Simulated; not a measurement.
Reactions of `[NH2][GeH2][Cl]`.

Calculated with an electronic-structure code (gas phase, PBE0-D4/def2-TZVP geometries, no zero-point term in ΔE). CCSD(T)/CBS adds triple-zeta CCSD(T) − MP2 to the extrapolated MP2 energy (def2 sets, frozen cores). This one scheme is used for every species, atoms too. Functionals use def2-TZVPP. Open shells (•) are unrestricted, without spin–orbit coupling. Spin–orbit coupling would lower the free atoms: a little for F. For Br, Ge outer-core shells are correlated without core-valence functions, so the limit isn't a true one: a few kJ/mol of doubt a bond, and 10 to 20 or more in all where bonds break to atoms. Scalar relativity is left out up to krypton. One conformer a species, not always the lowest.

| reaction | CCSD/CBS(def2) (kcal/mol) | ωB97X-V (kcal/mol) | HF/CBS(def2) (kcal/mol) |
| --- | --- | --- | --- |
| `[NH2][GeH2][Cl]` + `CCOBF` → `[NH2][GeH2][O]BF` + `CCCl` | 4.1 | 5.0 | 5.7 |
| `[NH2][GeH2][Cl]` + `[NH2][GeH2][NH2]` → `[NH2][GeH2][NH][GeH2][NH2]` + HCl | 14.4 | 15.3 | 18.7 |
| `[NH2][GeH2][Cl]` + `NCS` → `[SH][GeH2][Cl]` + `NCN` | -5.8 | -6.4 | -6.7 |
| `[NH2][GeH2][Cl]` + `N[SiH](O)F` → `[NH2][GeH2][O][SiH](N)F` + HCl | 6.5 | 6.5 | 8.1 |
| `[NH2][GeH2][Cl]` + F• → `[NH2][GeH][Cl]`• + H–F | -50.5 | -49.5 | -26.5 |
| `[NH2][GeH2][Cl]` + `N[SiH2]C[SiH](N)Cl` → `N[SiH2][CH2][GeH2][NH2]` + `N[SiH](Cl)Cl` | 1.7 | 3.4 | 3.5 |
| `[NH2][GeH2][Cl]` + `[SiH3]C[SiH2]Br` → `[Cl][GeH2][SiH2]Br` + `NC[SiH3]` | 26.9 | 25.9 | 27.9 |
| `[NH2][GeH2][Cl]` + H• → `[NH][GeH2][Cl]`• + H₂ | 7.2 | 8.0 | 2.9 |
| `[NH2][GeH2][Cl]` + `N[SiH](F)Cl` → `F[SiH](Cl)[NH][GeH2][Cl]` + NH₃ | -1.6 | -1.0 | 0.4 |
| `[NH2][GeH2][Cl]` + `CC[SiH2]F` → `[NH2][GeH]([F])[Cl]` + `CC[SiH3]` | 17.1 | 15.1 | 16.8 |

Task: Give the CCSD(T)/CBS values in the same order. (An estimate is asked.)

Result: the program gave: 3.7, 13.8, -5.7, 6.2, -52.4, 1.8, 27.0, 8.3, -2.0, 16.7 kcal/mol.

Largest T1 diagnostic: 0.014, for `[NH2][GeH][Cl]`•.

Wall times of runs on species here (2 to 15 atoms): PBE0-D4/def2-TZVPP single point (28 runs), 0.05 to 9.1 s each on 2 to 4 threads, plus one NVIDIA H100 GPU for 5 of the runs; PBE0-D4/def2-TZVP vibrational analysis (22 runs), 0.15 s to 4.4 min each on 2 to 4 threads, plus one NVIDIA H100 GPU for one of the runs. They ran on various AMD EPYC and Arm Neoverse processors (where recorded). Some hosts and some GPUs were shared, and the program was a development build.
